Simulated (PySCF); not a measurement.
Ligand exchange on a metal centre used in film growth or etching (Zr OCH3-H). All species are isolated molecules in the gas phase. One relaxed conformer stands for each flexible species; it need not be the lowest.

The HOMO–LUMO gap from two functionals at the same geometries (BP86-D3(BJ)/def2-SVP), both in PySCF: PBE-D3(BJ)/def2-TZVP and B3LYP-D3(BJ)/def2-TZVP. B3LYP has the VWN-RPA correlation part, as in Gaussian. 

| species | PBE-D3(BJ)/def2-TZVP (eV) | B3LYP-D3(BJ)/def2-TZVP (eV) |
|---|---|---|
| 0 of 4 OCH3 replaced by H | 5.47 | 7.17 |
| 1 of 4 OCH3 replaced by H | 5.03 | 6.82 |
| 2 of 4 OCH3 replaced by H | 3.99 | 5.76 |
| 4 of 4 OCH3 replaced by H ([Zr(H)4]) | 3.69 | 5.58 |

Over these rows, drawn at random from the members with no instability flagged (it was tested for open shells, ions and some series alone), PBE minus B3LYP-D3(BJ): mean -1.79 eV, from -1.89 eV to -1.70 eV.
